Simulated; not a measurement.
Species: neutral livermorium. Configuration: [Rn] 5f14 6d10 7p6 (a chosen configuration; the ground configuration is not known). Method: scalar-relativistic Kohn-Sham, LDA (Slater exchange, Perdew-Zunger correlation), spin-unpolarised, spherical densities, point nucleus; computed with a radial shooting solver on a logarithmic mesh with Libxc functionals.

Unscreened Slater integrals over Kohn-Sham orbitals (hartree).

integral,value
"F0(7p,7p)",0.31708
"F2(7p,7p)",0.17171
"F0(7p,6d)",0.38868
"F2(7p,6d)",0.13323
"G1(7p,6d)",0.053688
"G3(7p,6d)",0.044586
"F0(7p,6p)",0.40070
"F2(7p,6p)",0.098970
"G0(7p,6p)",0.014745
"G2(7p,6p)",0.020795
"F0(7p,5f)",0.41447
"F2(7p,5f)",0.058152
"G2(7p,5f)",0.012167
"G4(7p,5f)",0.011331
"F0(6d,6d)",0.64932
"F2(6d,6d)",0.35012
"F4(6d,6d)",0.23778
"F0(6d,6p)",0.72782
"F2(6d,6p)",0.36925
"G1(6d,6p)",0.42225
"G3(6d,6p)",0.26841
"F0(6d,5f)",0.80282
"F2(6d,5f)",0.25243
"F4(6d,5f)",0.12801
"G1(6d,5f)",0.077467
"G3(6d,5f)",0.074132
"G5(6d,5f)",0.061410
"F0(6p,6p)",0.85727
"F2(6p,6p)",0.47070
"F0(6p,5f)",1.0052
"F2(6p,5f)",0.40537
"G2(6p,5f)",0.17812
"G4(6p,5f)",0.14653
"F0(5f,5f)",1.4059
"F2(5f,5f)",0.72109
"F4(5f,5f)",0.48410
"F6(5f,5f)",0.36137

The run behind this took 0.28 s (wall time) on one thread (processor not recorded).
